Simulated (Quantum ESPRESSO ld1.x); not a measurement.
Th0.625+, 89.375 electrons, occupied as [Rn] 6d2 7s1.375 (fractional occupations, a model configuration). All-electron calculation, Dirac Kohn-Sham, PBEsol, spin-unpolarised, spherical densities, point nucleus; open shells fill j = l - 1/2 first. Program: ld1.x of Quantum ESPRESSO 7.5.

Unscreened Slater integrals over Kohn-Sham orbitals (eV). Large and small components are both included. Empty in this configuration: 6d5/2.

integral,value
"F0(6d3/2,6d3/2)",8.3822
"F2(6d3/2,6d3/2)",4.3887
"F0(6d3/2,7s1/2)",7.0181
"G2(6d3/2,7s1/2)",2.5848
"F0(6d3/2,6p3/2)",9.8095
"F2(6d3/2,6p3/2)",4.6604
"G1(6d3/2,6p3/2)",5.2034
"G3(6d3/2,6p3/2)",3.2432
"F0(6d3/2,6p1/2)",10.093
"G1(6d3/2,6p1/2)",4.1291
"F0(6d3/2,6d5/2)",8.1872
"F2(6d3/2,6d5/2)",4.2768
"G2(6d3/2,6d5/2)",4.2683
"G4(6d3/2,6d5/2)",2.8229
"F0(7s1/2,7s1/2)",6.3109
"F0(7s1/2,6p3/2)",7.6574
"G1(7s1/2,6p3/2)",0.89225
"F0(7s1/2,6p1/2)",7.7777
"G1(7s1/2,6p1/2)",0.55620
"F0(7s1/2,6d5/2)",6.9188
"G2(7s1/2,6d5/2)",2.7407
"F0(6p3/2,6p3/2)",12.588
"F2(6p3/2,6p3/2)",6.8763
"F0(6p3/2,6p1/2)",13.311
"G2(6p3/2,6p1/2)",6.9104
"F0(6p3/2,6d5/2)",9.4822
"F2(6p3/2,6d5/2)",4.3692
"G1(6p3/2,6d5/2)",4.6720
"G3(6p3/2,6d5/2)",2.9194
"F0(6p1/2,6p1/2)",14.234
"F0(6p1/2,6d5/2)",9.7309
"G3(6p1/2,6d5/2)",2.2867
"F0(6d5/2,6d5/2)",8.0069
"F2(6d5/2,6d5/2)",4.1862
"F4(6d5/2,6d5/2)",2.7662

Time and hardware: the calculation behind this took 1.1 s (wall time) on one thread of Intel Xeon at 2.6 GHz. The host was shared, so the time is rough.
